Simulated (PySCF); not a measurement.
Cartesian coordinates in Å; atom numbers follow the order of the lines, from 1:
```xyz
13

C     2.4566    0.0728    0.6568
O     1.0686    0.3641    0.7848
C     0.2195   -0.4158    0.1200
O     0.5785   -1.3573   -0.5540
Si   -1.6206    0.0385    0.3734
O    -2.4899   -0.5536   -0.8649
O    -1.7043    1.6495    0.3424
H     2.9609    0.6110    1.4551
H     2.6230   -1.0027    0.7453
H     2.8207    0.4075   -0.3166
H    -2.1076   -0.5102    1.6361
H    -2.2706   -1.3978   -1.2508
H    -2.5393    2.0947    0.2190
```

No solvent, fast rotation and ring inversion assumed for equivalent nuclei, no relativistic terms, one computed conformer. Shieldings: GIAO PBE0/pcSseg-1; geometry from GFN2-xTB; PySCF 2.14.

List the cross peaks expected in HSQC, COSY and HMBC spectra.

Results:



HSQC (one-bond C–H):
```csv
δH,δC
3.92 (H8/H9/H10),51.4 (C1)
```

HMBC (two and three bonds, from the bond graph):
```csv
δH,δC
4.94 (H11),188.9 (C3)
3.92 (H8/H9/H10),188.9 (C3)
```

No COSY cross peaks are expected.

Chemical shifts δ = σref − σ; ¹H (31.72 ppm) and ¹³C (186.93 ppm) vs TMS, all at this level.

Exchangeable OH/NH protons stand at their gas-phase positions; hydrogen bonding in a real sample shifts them, mostly to higher δ. Shifts are as computed. Against solution values, carbons near 30 ppm lie about +3 ppm off and those near 130 ppm about +5 ppm. Of 1211 compounds with measured shifts, 218 miss one by over three times the rms of a fit or turn the order of signals round; such compounds aren't used in these exercises.

The PBE0/pcSseg-1 NMR shielding run behind this (13 atoms in its input) took 19 s (wall time) on one thread of Arm Neoverse V2, with a peak memory of 0.72 GiB. The host was shared, so the time is rough.
